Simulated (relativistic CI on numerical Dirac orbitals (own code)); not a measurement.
## Hs96+: sensitivity of the levels to the model

Base calculation: Dirac-Coulomb-Breit CI, orbitals from a KLI potential per configuration, a model potential for QED, unscaled Slater integrals.

CI space (outside the closed core [Ne]): 3s2, 3s.3p, 3p2, 3s.3d, 3d2, 3p.3d, 3p.4s, 3s.4s, 3d.4s, 3s.4p, 3s.4d, 3s.4f, 3s.5s, 3s.5p, 4s2, 3s.5d, 3s.5f, 3s.5g, 3s.6s, 3s.6p, 3s.6d. Levels of other configurations are missing.

Variants: (1) Breit term removed. Shifts of the energy above 3s2 1S_0, in eV, for the lowest level and the first level of each name with at least 55 % of one term (blank where a level changes its place among those of its configuration and J or its character, or is not in the variant):

| Level | Base | Δ(1) |
| --- | --- | --- |
| 3s2 1S_0 | 0.00 | 0.00 |
| 3s.3p 3P°_0 | 262.17 | -18.49 |
| 3s.3p 3P°_1 | 290.00 | -16.60 |
| 3p2 3P_0 | 619.85 | -37.73 |
| 3s.3p 3P°_2 | 2749.95 | +6.96 |
| 3s.3p 1P°_1 | 2810.24 | +5.79 |
| 3p2 3P_1 | 3080.20 | -12.35 |
| 3s.3d 3D_1 | 3094.16 | +9.26 |
| 3p.3d 3F°_2 | 3371.38 | -7.39 |
| 3s.3d 3D_3 | 3562.69 | +19.84 |
| 3s.3d 1D_2 | 3590.39 | +18.18 |
| 3p2 3P_2 | 5578.57 | +12.13 |
| 3p2 1S_0 | 5611.51 | +9.83 |
| 3p.3d 3P°_1 | 5902.69 | +15.17 |
| 3p.3d 3P°_0 | 5903.30 | +12.78 |
| 3d2 3F_2 | 6212.36 | +19.25 |
| 3d2 3P_0 | 6258.38 | +14.92 |
| 3p.3d 3F°_4 | 6337.27 | +25.87 |
| 3p.3d 3D°_3 | 6382.96 | +25.15 |
| 3p.3d 1P°_1 | 6404.48 | +22.17 |
| 3d2 3F_3 | 6675.06 | +28.43 |
| 3d2 1G_4 | 6697.46 | +31.59 |

At this charge energies of transitions that change n are usually good to better than 1 %, and those within a shell (Δn = 0) to a few per cent.

Ionisation energy from the two ground configurations alone: base 18204.1 eV; Breit term removed 18232.1 eV. The NIST ASD value (theoretical) is 18200 eV.

LS names give the leading component of a level, which can be under half, so a name can repeat, a term be missing and a line seem to break the LS rules.

Of two timed runs behind this, the shorter took 0.38 s of wall time and the longer 1.2 s, on one thread (processor not recorded).
